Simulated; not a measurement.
**A geometry optimisation of C2H5AuO with PBE0-D3(BJ)/def2-SVP**

The starting geometry of this gas-phase singlet was optimised with GFN2-xTB.

| atom | x (Å) | y (Å) | z (Å) |
| --- | --- | --- | --- |
| C | 0.4324 | -0.6792 | -0.4011 |
| C | 0.0451 | -0.8377 | 1.0373 |
| Au | -1.0821 | 0.3202 | -1.6409 |
| O | -0.0523 | -1.3492 | -1.3316 |
| H | 1.3938 | -0.1634 | -0.5532 |
| H | 0.0111 | 0.1303 | 1.5319 |
| H | 0.8073 | -1.4404 | 1.5343 |
| H | -1.8632 | 1.4776 | -1.9336 |
| H | -0.9173 | -1.3348 | 1.1288 |

Task: Predict what it relaxes into with PBE0-D3(BJ)/def2-SVP.

Result: A bond breaks, giving a structure given below by its coordinates. Distances that change by over a tenth: Au3–O4 (1.99 → 2.22 Å). Contacts that open: C1–Au3 (2.20 → 3.10 Å).

The energy falls by 0.96 eV over 22 steps:

```csv
step,E − E(last) (eV)
1,0.960
3,0.379
6,0.324
8,0.301
10,0.247
13,0.096
15,0.007
17,0.001
20,0.000
22,0.000
```

Final geometry (Å):

```
atom    x (Å)    y (Å)    z (Å)
   C   0.1271  -0.4152   0.0798
   C   0.3815  -1.2380   1.2875
  Au  -1.4157   0.7228  -2.3570
   O  -0.9169  -0.4546  -0.5416
   H   0.9453   0.2619  -0.2530
   H   0.6184  -0.5749   2.1359
   H   1.2759  -1.8610   1.1218
   H  -1.7547   1.5496  -3.6248
   H  -0.4860  -1.8669   1.5231
```

Frequencies at the end are all real (lowest 91 cm⁻¹). Atoms past krypton carry core potentials, without spin–orbit terms. Run with an electronic-structure code, 110 s on 2 threads of Intel(R) Xeon(R) Processor @ 2.50GHz (Skylake/Cascade Lake), on a shared host.
